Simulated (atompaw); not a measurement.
**How hard is this boron (B) PAW (atompaw) potential?**

B, PAW, made with atompaw 4.2.0.5 (LDA (PW92), scalar-relativistic). Core [He], reference 2s2 2p1. Waves: 2s (bound); 2s channel at -0.3 Ry; 2p (bound); 2p channel at 0.1 Ry; 3d channel at 0.45 Ry; 3d channel at 0.95 Ry. Local part: bessel scheme, radius 3.00 bohr. Core correction: smooth core density matched at 1.85 bohr. Augmentation charge: sinc compensation charge, radius 1.36 bohr; PAW radius 3.00 bohr; waves and projectors: bloechl.

The pseudo-atom Hamiltonian at the reference potential is diagonalised in spherical Bessel functions j_l(qr) that vanish at 20 bohr, with q² up to the cutoff. All-electron valence levels (Ry): 2s -0.6897, 2p -0.2731.

How do the lowest levels (Ry) of each channel move with the cutoff, and are there ghosts?

| cutoff (Ry) | s #1 | s #2 | p #1 | p #2 | d #1 | d #2 | f #1 | Σ f·Δε (mRy) |
| --- | --- | --- | --- | --- | --- | --- | --- | --- |
| 8 | -0.6895 | -0.0085 | -0.2672 | 0.0323 | 0.0679 | 0.1626 | 0.1139 | 6.4 |
| 10 | -0.6896 | -0.0085 | -0.2712 | 0.0319 | 0.0679 | 0.1626 | 0.1139 | 1.9 |
| 12 | -0.6897 | -0.0085 | -0.2726 | 0.0318 | 0.0679 | 0.1626 | 0.1139 | 0.5 |
| 15 | -0.6897 | -0.0085 | -0.2730 | 0.0318 | 0.0679 | 0.1626 | 0.1139 | 0.1 |
| 18 | -0.6897 | -0.0085 | -0.2731 | 0.0318 | 0.0679 | 0.1626 | 0.1139 | 0.0 |
| 400 | -0.6897 | -0.0085 | -0.2731 | 0.0318 | 0.0679 | 0.1626 | 0.1139 | 0.0 |

Result: no extra level below or beside the all-electron valence levels (s, p, d, f tested); 10 mRy is reached at 8 Ry and 1 mRy at 12 Ry.

Cost: the atompaw run behind this took 0.79 s of wall time on one thread (processor not recorded).
